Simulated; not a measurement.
Minus the highest occupied eigenvalue (eV) across the periodic table, ions of charge +2 in their NIST ground configurations, period by period with the f blocks last; some elements are not shown. Calculated with a radial shooting solver on a logarithmic mesh with Libxc functionals: scalar-relativistic Kohn-Sham, PBE, spin-unpolarised, spherical densities, finite nucleus; Fermi nuclear charge, rms radius of each element as measured or else 0.836 A^(1/3) + 0.57 fm.

Be 132.28  B 31.475  C 40.379  N 37.512  O 43.242  F 49.003  Ne 54.823
Mg 66.705  Al 23.748  Si 28.536  P 24.275  S 27.979  Cl 31.685  Ar 35.423
K 39.211  Ca 43.060  Sc 17.912  Ti 19.680  V 21.317  Cr 22.856  Mn 24.318  Fe 25.717  Co 27.064  Ni 28.366  Cu 29.628  Zn 30.856  Ga 26.070  Ge 29.250  As 22.669  Se 25.464  Br 28.226  Kr 30.979
Rb 33.739  Sr 36.517  Zr 17.300  Nb 19.100  Mo 20.827  Tc 22.501  Ru 24.137  Rh 25.743  Pd 27.326  Ag 28.891  Cd 30.444  In 23.671  Sn 26.091  Sb 20.082  Te 22.305  I 24.481  Xe 26.632
Cs 28.771  Ba 30.908  Lu 17.584  Hf 16.705  Ta 18.312  W 19.882  Re 21.417  Os 22.924  Ir 24.410  Pt 25.879  Au 27.335  Hg 28.783  Tl 25.360  Pb 27.429  Bi 19.198  Po 21.160  At 23.077  Rn 24.959
Fr 26.818  Ra 28.664  Lr 18.228  Rf 20.304  Db 18.649  Sg 20.144  Bh 21.601  Hs 23.027
La 14.698  Ce 12.949  Pr 13.840  Nd 14.575  Pm 15.191  Sm 15.711  Eu 16.149  Gd 15.178  Tb 16.825  Dy 17.077  Ho 17.280  Er 17.438  Tm 17.556  Yb 17.636
Ac 14.657  Th 13.702  Pa 14.000  U 13.375  Np 14.329  Pu 15.221  Am 16.062  Cm 16.860  Bk 17.620  Cf 18.345  Es 19.038  Fm 19.701  Md 20.337  No 20.946

Cost: 103 timed runs behind this took 0.03 to 3.3 s of wall time each (median 0.13 s), on one thread (processor not recorded).
